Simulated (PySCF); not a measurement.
Isomers C7H10OSi:

A. `InChI=1S/C7H10OSi/c1-5-3-4-7(5)6(2)8-9/h3-4H,1H2,2,9H3/b7-6-`
B. `C#C[SiH2]O/C=C/CC=C`
C. `InChI=1S/C7H10OSi/c1-2-6(8-4-1)7-3-5-9-7/h1-2,4,7H,3,5,9H2/t7-/m0/s1`

Spectrum 1. ¹H NMR (500 MHz, computed): δ 7.31 (m, 1H), 6.33 (m, 1H), 6.01 (m, 1H), 4.98 (m, 1H), 4.95 (m, 1H), 2.76 (m, 1H), 2.72 (m, 1H), 2.57 (m, 1H), 1.15 (m, 1H), 1.00 (m, 1H). ¹³C{¹H} NMR (computed): δ 159.4 (C), 144.6 (CH), 116.0 (CH), 109.0 (CH), 31.4 (CH2), 28.1 (CH), 6.2 (CH2).

Spectrum 2. ¹H NMR (500 MHz, computed): δ 6.44 (d, 1H), 5.80 (m, 1H), 5.35 (m, 1H), 5.22 (m, 1H), 4.91 (m, 1H), 4.89 (d, 2H), 2.64 (m, 2H), 2.51 (t, 1H). ¹³C{¹H} NMR (computed): δ 151.5 (CH), 148.6 (CH), 122.1 (CH2), 113.3 (CH), 106.0 (CH), 84.9 (C), 37.8 (CH2).

Spectrum 3. ¹H NMR (500 MHz, computed): δ 6.95 (d, 1H), 6.57 (d, 1H), 5.28 (br s, 1H), 5.00 (s, 3H), 4.97 (br s, 1H), 1.95 (s, 3H). ¹³C{¹H} NMR (computed): δ 154.3 (C), 150.1 (CH), 144.9 (CH), 139.7 (C), 129.5 (C), 105.1 (CH2), 18.4 (CH3).

PySCF 2.14 calculation with geometry from PBE0-D3(BJ)/def2-SVP and shieldings: GIAO PBE0/pcSseg-1; no solvent, single conformer, equivalent nuclei averaged, relativity neglected.

δ = σ(ref) − σ, references computed at the same level: TMS for ¹H (σ = 31.27 ppm), ¹³C (σ = 184.41 ppm). Where no couplings were computed, multiplicities follow the n + 1 count of equivalent neighbours, and m marks all less simple cases (inequivalent or close neighbours, rings, F or P nearby). Shifts are as computed. Against solution values, carbons near 30 ppm lie about +2 ppm off and those near 130 ppm about +5 ppm. Of 1211 compounds with measured shifts, 218 miss one by over three times the rms of a fit or turn the order of signals round; such compounds aren't used in these exercises.

Question: Which spectrum belongs to which compound?

Answer: 1–C, 2–B, 3–A.

- Spectrum 1 (C): 7 ¹³C signals; δC 31.4 is an sp3 CH2 in a ring; δC 6.2 is an sp3 CH2 bonded to Si.
- Spectrum 2 (B): 7 ¹³C signals; δC 151.5 is an alkene carbon bearing oxygen; δC 148.6 is an alkene CH.
- Spectrum 3 (A): 7 ¹³C signals; δC 154.3 is a fully substituted alkene carbon; δC 150.1 is an alkene CH.

Timing: 3 timed runs behind this (PBE0/pcSseg-1 NMR shielding; inputs of 19 atoms) needed 69 s to 1.9 min of wall time each, on one thread of various AMD EPYC, Arm Neoverse and Intel Xeon processors. The hosts were shared with other jobs, which can slow a run.
